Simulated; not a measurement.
Reactions of CH$_{8}$ClNOSi$_{2}$, SMILES `CN([SiH2]O)[SiH2]Cl`.

Calculated with an electronic-structure code (gas phase, PBE0-D4/def2-TZVP geometries, no zero-point term in ΔE). CCSD(T)/CBS is the MP2 limit (def2-TZVPP, def2-QZVPP) plus CCSD(T) − MP2 in def2-TZVPP, frozen cores. This one scheme is used for every species. DFT in def2-TZVPP. For Ge outer-core shells are correlated without core-valence functions, which leaves a few kJ/mol of doubt a bond. Scalar relativity is left out up to krypton. Each species was taken in one conformer, which may not be the lowest.

| reaction | PBE0-D4 (kcal/mol) |
| --- | --- |
| `CN([SiH2]O)[SiH2]Cl` + `S[SiH](Cl)Cl` → `O[SiH2]S[SiH](Cl)Cl` + `CN[SiH2]Cl` | -5.1 |
| `CN([SiH2]O)[SiH2]Cl` + `NC[SiH2]Cl` → `CNC[SiH2]Cl` + `O[SiH2]N[SiH2]Cl` | -3.0 |
| `CN([SiH2]O)[SiH2]Cl` + `CC#C[SiH3]` → `CC#C[SiH2]Cl` + `CN([SiH3])[SiH2]O` | 3.1 |
| `CN([SiH2]O)[SiH2]Cl` + `F[SiH2]O[SiH2]F` → `CN([SiH3])[SiH2]Cl` + `O[SiH](F)O[SiH2]F` | -5.1 |
| `CN([SiH2]O)[SiH2]Cl` + `[NH2][GeH2][OH]` → `O[SiH2][NH][GeH2][OH]` + `CN[SiH2]Cl` | -5.1 |
| `CN([SiH2]O)[SiH2]Cl` + `C=CCC=O` → `O=CC[SiH2]O` + `C=CN(C)[SiH2]Cl` | 7.9 |
| `CN([SiH2]O)[SiH2]Cl` + `CC1=CS1` → `Cl[SiH2]C1=CS1` + `CN(C)[SiH2]O` | 21.2 |
| `CN([SiH2]O)[SiH2]Cl` + `B[SiH2]F` → `O[SiH2][SiH2]F` + `BN(C)[SiH2]Cl` | -20.8 |
| `CN([SiH2]O)[SiH2]Cl` + `CCN[SiH3]` → `CCN[SiH2]Cl` + `CN([SiH3])[SiH2]O` | -2.0 |
| `CN([SiH2]O)[SiH2]Cl` + `C=CN[SiH3]` → `C=CN([SiH3])[SiH2]Cl` + `CN[SiH2]O` | 3.3 |

(1) Give the CCSD(T)/CBS values in the same order. (An estimate is asked.)

Largest T1 diagnostic: 0.014, for `O=CC[SiH2]O`.

Answers

(1) The program gave: -3.3, -3.2, 2.8, -5.0, -5.1, 11.0, 21.0, -19.1, -2.2, 2.6 kcal/mol.

Wall-clock times of runs on species here (6 to 14 atoms): PBE0-D4/def2-TZVPP single point (29 runs), 0.8 to 10 s each on 2 to 4 threads, plus one NVIDIA H100 GPU for 5 of the runs; PBE0-D4/def2-TZVP vibrational analysis (18 runs), 31 s to 5 min each on 2 to 4 threads, plus one NVIDIA H100 GPU for 2 of the runs. They ran on various AMD EPYC, Arm Neoverse and Intel Xeon processors (where recorded). Some hosts and some GPUs were shared with other jobs. The program was a development build.
